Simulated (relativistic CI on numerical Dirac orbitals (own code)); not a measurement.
# Og40+: sensitivity of the levels to the model

Base calculation: Dirac-Coulomb-Breit CI, orbitals from a KLI potential per configuration, a model potential for QED, unscaled Slater integrals.

Configurations in the expansion (outside the closed core [Kr] 4d10 4f14): 5s2.5p6.5d10, 5s2.5p6.5d9.5f, 5s2.5p6.5d9.6s, 5s2.5p6.5d9.5g, 5s2.5p5.5d10.5f, 5s2.5p6.5d9.6p, 5s2.5p5.5d10.5g, 5s.5p6.5d10.5f, 5s2.5p6.5d9.6d, 5s2.5p5.5d10.6s, 5s.5p6.5d10.5g, 5s2.5p6.5d9.6f, 5s2.5p6.5d9.7s, 5s2.5p5.5d10.6p, 5s2.5p6.5d9.7p, 5s2.5p6.5d9.6g, 5p6.5d10.5f2, 5p6.5d9.5f3, 5p6.5d9.5f2.6s, 5p6.5d9.5f2.5g, 5p5.5d10.5f3, 5p6.5d9.5f2.6p, 5p5.5d10.5f2.5g. Double excitations out of closed p, d and f shells are left out; levels of such configurations are missing from the list, as are those of other unlisted configurations, and high levels can miss mixing partners. These lack a partner that the ground configuration has and come out too high: 5s2.5p6.5d9.6d, 5s2.5p5.5d10.6s, 5s2.5p6.5d9.6f, 5s2.5p6.5d9.7s, 5s2.5p5.5d10.6p.

Variants: (1) valence Slater integrals scaled by 0.9; (2) non-relativistic limit. Shifts of the energy above 5s2.5p6.5d10 1S_0, in cm⁻¹, for the lowest level and the first level of each name with at least 55 % of one term (blank where a level changes its place among those of its configuration and J or its character, or is not in the variant):

| Level | Base | Δ(1) | Δ(2) |
| --- | --- | --- | --- |
| 5s2.5p6.5d10 1S_0 | 0 | 0 | 0 |
| 5s2.5p6.5d9.5f 3P°_0 | 1802414 | +7852 | -19854 |
| 5s2.5p6.5d9.5f 3P°_1 | 1828858 | +5822 | -46298 |
| 5s2.5p6.5d9.5f 3F°_3 | 1881465 | +179 | -32252 |
| 5s2.5p6.5d9.5f 3H°_6 | 1949233 | +4006 | -129267 |
| 5s2.5p6.5d9.5f 3F°_4 | 1986766 | +180 | -137554 |
| 5s2.5p6.5d9.5f 3G°_5 | 2000569 | -1240 |  |
| 5s2.5p6.5d9.5f 3D°_1 | 2083714 | -2207 | -232312 |
| 5s2.5p6.5d9.5f 3H°_4 | 2260769 | +3063 |  |
| 5s2.5p6.5d9.6s 3D_3 | 2266393 | +914 | +1628655 |
| 5s2.5p6.5d9.6s 1D_2 | 2280694 | -397 |  |
| 5s2.5p6.5d9.5f 3G°_3 | 2315790 | -2432 | -439493 |
| 5s2.5p6.5d9.5f 1P°_1 | 2574484 | -35539 | -294265 |
| 5s2.5p6.5d9.6s 3D_1 | 2681642 | +817 | +1213407 |

At this charge energies of transitions that change n are usually good to better than 1 %, and those within a shell (Δn = 0) to a few per cent.

Ionisation energy from the two ground configurations alone: base 1544.35 eV.

LS names give the leading component of a level, which can be under half, so a name can repeat, a term be missing and a line seem to break the LS rules.

Timing: 3 timed runs behind this needed 8.1 to 9 s of wall time each, on one thread of Intel Xeon Platinum 8259CL (Skylake/Cascade Lake). The hosts were shared with other jobs, which can slow a run.
